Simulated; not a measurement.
Program: an electronic-structure code. Geometries: PBE0-D4/def2-TZVP. ΔE: electronic, gas phase. CCSD(T)/CBS is the MP2 limit (def2-TZVPP, def2-QZVPP) plus CCSD(T) − MP2 in def2-TZVPP, frozen cores. This one scheme is used for every species. DFT in def2-TZVPP. B3LYP here is the variant with VWN-RPA as its local correlation; programs differ in this. HSE06 is defined as in plane-wave codes. For Ga outer-core shells are correlated without core-valence functions, which leaves a few kJ/mol of doubt a bond. Scalar relativity is left out up to krypton. Each species was taken in one conformer, which may not be the lowest.

Consider the ligand exchange at a Ga–N bond: `CC[NH][GaH2]` + `[OH][AlH2]` → `[AlH2][O][GaH2]` + `CCN`.

`CC[NH][GaH2]`:

```xyz
12

C     1.027   -1.065   -0.873
C     0.576    0.333   -0.485
N    -0.090    0.383    0.796
Ga   -1.819    0.820    1.133
H     1.723   -1.469   -0.132
H     1.536   -1.060   -1.841
H     0.173   -1.744   -0.933
H    -0.114    0.716   -1.244
H     1.444    1.007   -0.496
H     0.505    0.095    1.559
H    -2.283    0.758    2.623
H    -2.676    1.227   -0.108
```

`[OH][AlH2]`:

Cartesian coordinates in Å:
```
O 0.576 0.746 0.769
Al -0.354 -0.131 -0.345
H 1.320 0.376 1.241
H 0.001 -1.646 -0.643
H -1.542 0.655 -1.023
```

`[AlH2][O][GaH2]`:

```xyz
7

Al    0.661   -1.557   -0.048
O     0.009   -0.015    0.000
Ga   -0.683    1.611    0.050
H     0.251   -2.592    1.078
H     1.663   -1.922   -1.219
H    -2.022    1.806   -0.729
H     0.122    2.669    0.869
```

`CCN`:

Cartesian coordinates in Å:
```
C -0.019 -0.129 1.065
C -0.292 -0.421 -0.403
N 0.260 0.533 -1.350
H -0.465 -0.888 1.714
H -0.432 0.842 1.353
H 1.056 -0.107 1.266
H -1.372 -0.473 -0.573
H 0.099 -1.411 -0.660
H 1.267 0.590 -1.246
H -0.101 1.462 -1.165
```

(1) Is it downhill or uphill in electronic energy at CCSD(T)/CBS, and by how much? (Estimate.)

(2) What do these levels give: PBE0-D4, r2SCAN0-D4, HSE06-D4, ωB97X-V, ωB97M-V, B2PLYP, PBE, r2SCAN, B3LYP, r2SCAN0, SCS-MP2/def2-QZVPP, CCSD/CBS(def2)? (Estimate.)

Largest T1 diagnostic among the species: 0.015.

## Answers

(1) The program gave: Downhill: ΔE = -4.8 kcal/mol.

(2) Computed: PBE0-D4 -5.4, r2SCAN0-D4 -6.4, HSE06-D4 -5.4, ωB97X-V -6.6, ωB97M-V -6.2, B2PLYP -6.7, PBE -5.0, r2SCAN -6.1, B3LYP -6.9, r2SCAN0 -6.6, SCS-MP2/def2-QZVPP -6.2, CCSD/CBS(def2) -5.5 kcal/mol.

In def2-TZVPP, CCSD(T) changes the Hartree–Fock value by +4.9 kcal/mol (the triples alone add +0.6 kcal/mol) and MP2 changes it by +5.2 kcal/mol. The D4 term adds +1.0 kcal/mol with B3LYP and +0.5 kcal/mol with PBE0; it sums over pairs of atoms, weighted by their polarisabilities, and B3LYP, whose exchange is more repulsive, gets the larger term.

Wall times of runs on species here (5 to 12 atoms): PBE0-D4/def2-TZVPP single point (4 runs), 0.7 to 6 s each; wB97X-V/def2-TZVPP single point (4 runs), 2.2 to 13 s each; wB97M-V/def2-TZVPP single point (4 runs), 2.8 to 19 s each; MP2/def2-QZVPP single point (3 runs), 8.5 to 59 s each; CCSD(T)/def2-TZVPP single point (4 runs), 2.9 s to 3.8 min each; PBE0-D4/def2-TZVP vibrational analysis (4 runs), 22 s to 5.7 min each. They ran on 2 to 4 threads of Arm Neoverse V2 or Intel Xeon at 2.5 GHz (where recorded). Some hosts were shared, and the program was a development build.
